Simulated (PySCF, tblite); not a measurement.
Isomers of C5H15ClSi2, one GFN2-xTB conformer each. Single-point energies are computed at PBE0/pcSseg-1 (PySCF, gas phase, no added dispersion term), electronic only.

```csv
SMILES,GFN2-xTB relative energy (kJ/mol)
CC(C)[SiH2][C@H](Cl)C[SiH3],46.2
CC(C)[Si@H](C)[SiH2]CCl,98.1
C[Si](C)(C)[Si](C)(C)Cl,0.0
```

Conformers: `[CH3:1][CH:2]([CH3:3])[SiH2:4][C@H:5]([Cl:6])[CH2:7][SiH3:8]` with C1–C2–Si4–C5 -62°, C2–Si4–C5–Cl6 -65°, Si4–C5–C7–Si8 170°; `[CH3:1][CH:2]([CH3:3])[Si@H:4]([CH3:5])[SiH2:6][CH2:7][Cl:8]` with C1–C2–Si4–C5 69°, C2–Si4–Si6–C7 -155°, Si4–Si6–C7–Cl8 -56°.

Question: What does PBE0/pcSseg-1 give for the same structures?

Answer: 
```csv
SMILES,PBE0/pcSseg-1 E (Eh),PBE0/pcSseg-1 (kJ/mol),GFN2-xTB (kJ/mol),point group
C[Si](C)(C)[Si](C)(C)Cl,-1238.15346,0.0,0.0,Cs
CC(C)[Si@H](C)[SiH2]CCl,-1238.05174,267.1,98.1,C1
CC(C)[SiH2][C@H](Cl)C[SiH3],-1238.03336,315.3,46.2,C1
```

Both levels put the same isomer lowest; measured from each level's own lowest isomer, the values differ by up to 269.1 kJ/mol (CC(C)[SiH2][C@H](Cl)C[SiH3]: 46.2 against 315.3). As drawn, the lowest has an Si–Si bond, which the highest lacks.

Question: Which frontier levels, dipoles and rotational constants go with these structures?

Answer: 
```csv
SMILES,"HOMO (eV, PBE0/pcSseg-1)",LUMO (eV),dipole (D),"A, B, C (MHz)"
C[Si](C)(C)[Si](C)(C)Cl,-7.45,0.30,2.23,"1367, 772.5, 718.3"
CC(C)[Si@H](C)[SiH2]CCl,-7.77,-0.19,1.77,"2131, 558.4, 491.9"
CC(C)[SiH2][C@H](Cl)C[SiH3],-7.68,0.34,1.82,"2420, 513.7, 489.3"
```

Question: What happens when harmonic zero-point energies from GFN2-xTB frequencies are added?

Answer: 
```json
{"SMILES": "C[Si](C)(C)[Si](C)(C)Cl", "ZPE (kJ/mol)": "489.6", "electronic (kJ/mol)": "0.0", "with ZPE (kJ/mol)": "0.0"}
{"SMILES": "CC(C)[Si@H](C)[SiH2]CCl", "ZPE (kJ/mol)": "478.7", "electronic (kJ/mol)": "267.1", "with ZPE (kJ/mol)": "256.2"}
{"SMILES": "CC(C)[SiH2][C@H](Cl)C[SiH3]", "ZPE (kJ/mol)": "470.1", "electronic (kJ/mol)": "315.3", "with ZPE (kJ/mol)": "295.9"}
```

The zero-point energies span 19.5 kJ/mol. The order is unchanged.

Wall-clock times with 23 atoms in the input, where recorded: PBE0/pcSseg-1 NMR shielding in PySCF (3 runs), 58 to 92 s each. They ran on one thread of Arm Neoverse N1 (where recorded). Some hosts were shared, so the times are rough.
